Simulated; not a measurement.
Results of a calculation; reference values are marked as such.
Valence configurations of Cm II (all share [Rn]). Code: a radial shooting solver on a logarithmic mesh with Libxc functionals. Model: Dirac Kohn-Sham, PBE, spin-unpolarised, spherical densities, finite nucleus; open shells are shared between the two j in proportion to 2j + 1; Fermi nuclear charge, rms radius 5.8153 fm. Energies are relative to 5f7 7s2; eigenvalues in eV.

valence          E (eV)  e(5f5/2)  e(5f7/2)  e(6d3/2)  e(6d5/2)  e(7p1/2)
5f8 7s1          -1.991   -10.092    -8.785         -         -         -
5f7.5 7s1.5      -1.457   -12.551   -11.194         -         -         -
5f7 7s2           0.000   -15.191   -13.785         -         -         -
5f7 6d0.5 7s1.5   0.928   -14.497   -13.095    -8.698    -7.976         -
5f7 6d1 7s1       1.912   -13.837   -12.438    -8.269    -7.572         -
5f7 6d1.5 7s0.5   2.948   -13.213   -11.817    -7.863    -7.191         -
5f7 7s1 7p1       4.576   -16.654   -15.245         -         -    -7.544
5f6.5 7s2 7p0.5   4.884   -18.711   -17.254         -         -    -7.616
5f5 6d2 7s2      17.094   -23.494   -21.907   -11.672   -10.659         -
5f5 7s2 7p2      28.297   -29.765   -28.157         -         -    -9.863

NIST lists [Rn] 5f7 7s2 as the ground configuration; this level of theory puts 5f8 7s1 lower, by 1.991 eV. The energies are those of spherical spin-averaged densities, not of single terms.

Run times: 10 timed runs behind this took 0.21 to 0.25 s of wall time each (median 0.23 s), on one thread (processor not recorded).
